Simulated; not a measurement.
The numbers below are computed, except where a source is named.
Ar3+, 15 electrons, occupied as [He] 2s2 2p5.5 3s2 3p3 4p0.5 (fractional occupations, a model configuration).

Code: a radial shooting solver on a logarithmic mesh with Libxc functionals. Model: scalar-relativistic Kohn-Sham, r2SCAN, spin-polarised, spherical densities, finite nucleus; open shells are filled with parallel spins first; meta-GGA in the generalised Kohn-Sham scheme; Fermi nuclear charge, rms radius 3.4274 fm.

Energy parts (eV):
| part | energy |
|---|---|
| total | -14186.370 |
| kinetic | 14264.965 |
| electron-nucleus | -32998.530 |
| Hartree | 5334.026 |
| exchange-correlation | -786.831 |

Orbitals (lengths in bohr, moments of r in powers of bohr):
1s up: occ. 1; eigenvalue (eV) -3213.891; <r^2> 0.009892; <1/r> 17.69
1s down: occ. 1; eigenvalue (eV) -3211.062; <r^2> 0.009874; <1/r> 17.70
2s up: occ. 1; eigenvalue (eV) -369.8880; <r^2> 0.1968; <1/r> 3.619
2s down: occ. 1; eigenvalue (eV) -366.6594; <r^2> 0.1972; <1/r> 3.605
2p up: occ. 3; eigenvalue (eV) -302.5554; <r^2> 0.1686; <1/r> 3.510
2p down: occ. 2.5; eigenvalue (eV) -298.0770; <r^2> 0.1696; <1/r> 3.497
3s up: occ. 1; eigenvalue (eV) -75.2439; <r^2> 1.762; <1/r> 1.118
3s down: occ. 1; eigenvalue (eV) -68.3449; <r^2> 1.829; <1/r> 1.098
3p up: occ. 3; eigenvalue (eV) -58.2252; <r^2> 2.022; <1/r> 1.024
3p down: occ. 0; eigenvalue (eV) -51.6467; <r^2> 2.113; <1/r> 1.004
4p up: occ. 0.5; eigenvalue (eV) -19.6010; <r^2> 13.12; <1/r> 0.3858

The highest occupied level is 4p up at -19.601 eV. The configuration is held as typed, so some empty levels lie below it. The spin density at the nucleus is 0.308 e/bohr^3 (1s -2.331, 2s 1.780, 3s 0.860). Summed over all electrons, <r^2> = 17.56 bohr^2, which gives a Langevin (diamagnetic) susceptibility term of -13.9 x 10^-6 cm^3/mol.

Time and hardware: the run behind this took 0.14 s (wall time) on one thread (processor not recorded).
